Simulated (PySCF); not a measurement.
`N#CC1=CC=CB1`. Computed with PySCF, BHandHLYP/cc-pVDZ geometry optimisation, gas phase.

```
atom  x, y, z in Å
N1     3.4629    0.2798   -0.1373
C2     2.3170    0.1772   -0.0938
C3     0.9005    0.0857   -0.0316
C4     0.2006   -1.0476   -0.2045
C5    -1.2750   -0.8075   -0.0756
C6    -1.5499    0.4764    0.1809
B7    -0.1687    1.2313    0.2276
H8     0.6204   -2.0262   -0.4130
H9    -1.9917   -1.6148   -0.1866
H10   -2.5542    0.8586    0.3112
H11    0.0488    2.3893    0.3977
```

Which two atoms are farthest apart?

N1···H10, 6.06 Å; the next longest distance is 5.77 Å.

Give the dihedral angles C4–C5–C6–B7, H10–C6–B7–H11, C4–C3–B7–H11, C2–C3–B7–H11, H9–C5–C6–H10.

C4–C5–C6–B7 1° (synperiplanar); H10–C6–B7–H11 -1° (synperiplanar); C4–C3–B7–H11 -178° (antiperiplanar); C2–C3–B7–H11 1° (synperiplanar); H9–C5–C6–H10 0° (synperiplanar). Dihedral signs follow IUPAC: positive where, seen along the central bond, the front bond turns clockwise onto the rear one.

Work out the bond lengths C2–C3, C3–B7, C4–C5, C4–H8, C5–H9, C6–B7, C6–H10 in Å.

For C2–C3 the difference vector is (-1.4165, -0.0915, 0.0622) Å, of length 1.4208 Å. C2–C3 1.421; C3–B7 1.588; C4–C5 1.501; C4–H8 1.085; C5–H9 1.085; C6–B7 1.575; C6–H10 1.082 Å.

How far apart are these pairs, which share no bond: N1···H11, C3···H8, C3···H10, C4···H9, C6···H9, C6···H11, H9···H10?

N1···H11 4.049 Å (4 bonds apart); C3···H8 2.164 Å (2 bonds apart); C3···H10 3.557 Å (3 bonds apart); C4···H9 2.265 Å (2 bonds apart); C6···H9 2.169 Å (2 bonds apart); C6···H11 2.502 Å (2 bonds apart); H9···H10 2.585 Å (3 bonds apart).

What are the angles N1–C2–C3, C2–C3–B7, C5–C4–H8, C3–C4–H8, C3–C4–C5, C4–C5–C6, C3–B7–H11?

From the scalar product of the two bond vectors; for N1–C2–C3 it is -1.6353 Å² over 1.1513 × 1.4208 Å², cos θ = -0.999675. N1–C2–C3 178.5°; C2–C3–B7 129.2°; C5–C4–H8 122.8°; C3–C4–H8 125.7°; C3–C4–C5 111.5°; C4–C5–C6 111.8°; C3–B7–H11 127.0°.

Where is the centre of mass (commonest isotopes), and what is the radius of gyration?

Mass 89.044 u; centre at (0.560, 0.041, -0.022) Å; Rg = √(Σ m r²/M) = 1.930 Å. As Ia + Ib + Ic = 2 Σ m r², the three principal moments sum to 663.4 u·Å².

What is the repulsion energy of the bare nuclei, Σ ZA·ZB/RAB?

220.30 Eh over 55 pairs, with full nuclear charges and distances in bohr; the largest single term is 19.30 Eh (N1 with C2).

How far are the heavy atoms from their best plane (unweighted least squares)?

0.004 Å rms; none is more than 0.007 Å off.

Write the matrix of distances between heavy atoms (Å, lower triangle).

```
N1    0.000
C2    1.151  0.000
C3    2.572  1.421  0.000
C4    3.523  2.448  1.343  0.000
C5    4.861  3.725  2.352  1.501  0.000
C6    5.027  3.888  2.490  2.353  1.338  0.000
B7    3.772  2.719  1.588  2.349  2.339  1.575  0.000
```

BHandHLYP/cc-pVDZ frequencies: not computed here.

Timing: the BHandHLYP/cc-pVDZ geometry optimisation behind this (11 atoms in its input) took 27 s of wall time on one thread of Arm Neoverse V1, with a peak memory of 0.54 GiB. The host was shared with other jobs, which can slow a run.
